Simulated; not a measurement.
Basis-set extrapolation for `COC(=O)C(=O)OC` (PBE0-D4/def2-TZVP geometry, frozen core). Multiplicity 1, RHF reference.

```json
{"": "HF", "def2-TZVPP": "-454.610604", "def2-QZVPP": "-454.631117"}
{"": "MP2 correlation", "def2-TZVPP": "-1.570992", "def2-QZVPP": "-1.687352"}
{"": "CCSD(T) correlation", "def2-TZVPP": "-1.662851", "def2-QZVPP": "not run"}
```

Energies in hartree. Use E(X) = E(∞) + A·exp(−7.88·√X) for Hartree–Fock and E(X) = E(∞) + B·X^(−2.97) for correlation, with X = 3 and 4, and add CCSD(T) minus MP2 of the smaller set to the MP2 limit.

Task: What is the CCSD(T) energy at the basis-set limit?

Result: HF limit: -454.631117 + (-0.020513) × 0.13774 = -454.63394. MP2 limit: -1.687352 + (-0.116360) × 0.74074 = -1.77354. Higher-order term: -1.662851 − (-1.570992) = -0.09186. Total: -456.49934 hartree, 141.7 kcal/mol below CCSD(T)/def2-TZVPP.

Wall times of runs on this molecule (14 atoms): PBE0-D4/def2-QZVPP single point, 3.6 s; PBE0-D4/def2-TZVP vibrational analysis, 2 min. They ran on one NVIDIA H100 GPU, with 2 threads of AMD EPYC 7R13. The hosts and some GPUs were shared with other jobs. The program was a development build.
